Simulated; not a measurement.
No63+, configuration [Kr] 4d3. All-electron calculation, Dirac Kohn-Sham, LDA (Slater exchange, Perdew-Wang correlation), spin-unpolarised, spherical densities, finite nucleus; open shells fill j = l - 1/2 first; Fermi nuclear charge, rms radius 5.9 fm (estimated from 0.836 A^(1/3) + 0.57 fm). Program: a radial shooting solver on a logarithmic mesh with Libxc functionals.

Normalised radial functions P(r) = r R(r) (large component), r in bohr:

r	4p3/2
0.0004929	0.0029
0.0006317	0.0046
0.000816	0.0073
0.001046	0.0114
0.00134	0.0178
0.001731	0.0281
0.002218	0.0433
0.002842	0.0665
0.003642	0.1009
0.004705	0.1534
0.006029	0.2263
0.007726	0.3270
0.009981	0.4645
0.01279	0.6284
0.01639	0.8083
0.02117	0.9724
0.02713	1.0434
0.03477	0.9354
0.04455	0.5607
0.05755	-0.1193
0.07375	-0.8974
0.0945	-1.4107
0.1221	-1.1808
0.1564	-0.0707
0.2005	1.3925
0.259	2.2542
0.3318	1.9405
0.4252	1.0115
0.5449	0.3047
0.7039	0.0442
0.902	0.0030
1.156	0.0001

4p3/2: eigenvalue -4554.9 eV, 2 radial nodes at r = 0.0553, 0.158 bohr, <r> = 0.274 bohr, 90 % of the charge inside 0.391 bohr.

Time and hardware: the calculation behind this needed 0.13 s on one thread (processor not recorded).
